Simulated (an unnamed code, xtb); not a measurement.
Breaking the C5–H7 bond in C2H5Ga (SMILES C=[CH][GaH2]) (multiplicity 1 held, fragments rigid). Energies count from the point at 1.087 Å.
Geometry at that point (charge 0, multiplicity 1):
```tsv
atom	x (Å)	y (Å)	z (Å)
Ga	-0.0872	0.1010	0.7331
H	-0.7654	1.5190	0.7893
H	0.2279	-0.7070	2.0423
C	0.3454	-0.6089	-1.0414
C	0.0737	0.0855	-2.1491
H	0.8153	-1.5827	-1.1577
H	0.3034	-0.2854	-3.1448
H	-0.3946	1.0646	-2.1111
```

R- and RO- levels are restricted; in cc, def2 and unpolarised 6-31G sets they are followed outwards from rest. Unrestricted levels (U-) break spin symmetry where that is lower. Active spaces are followed from a long bond inwards. Curves can end on different states.

Correlated levels freeze the cores. Filled d and f shells under p-block atoms count as core.

The values were computed with the unnamed code (Gaussian orbitals); xtb for the GFN methods. Values without a source in brackets are computed. The GFN methods have no spin term and hold the electronic entropy of 300 K.

```
level                                  energy at R = 3.479 Å (kcal/mol)
-------------------------------------  --------------------------------
GFN2-xTB                                                         121.18
U-PBE/cc-pVTZ                                                    109.24
U-r2SCAN/cc-pVTZ                                                 108.56
R-SCS-MP2/cc-pVTZ                                                   ___
U-SCS-MP2/cc-pVTZ                                                122.44
R-CCSD/cc-pVTZ                                                   127.93
FIC-NEVPT4(SD) on CASSCF(2,2)/cc-pVTZ                            112.41
FIC-MRCISD on CASSCF(2,2)/cc-pVTZ                                112.21
FIC-MRCISD+Q on CASSCF(2,2)/cc-pVTZ                              112.65
```

At this distance R-CCSD ends too high (127.93 kcal/mol, against 112.21 to 112.65 from the multireference levels), which is a failure of coupled cluster on a closed-shell reference and not the bond's true energy.

Problem. Fill in the missing entries.

Solution. 
- R-SCS-MP2/cc-pVTZ, energy at R = 3.479 Å (kcal/mol): 139.01

Doubts at one or more of the structures used: a spin-contaminated determinant (U-PBE/cc-pVTZ, U-r2SCAN/cc-pVTZ, U-SCS-MP2/cc-pVTZ); a restricted determinant that unrestricted orbitals would lower (R-SCS-MP2/cc-pVTZ, R-CCSD/cc-pVTZ); other coupled-cluster roots lie near (R-CCSD/cc-pVTZ); T1 above 0.05 (R-CCSD/cc-pVTZ).

The unnamed code is a first-principles code.
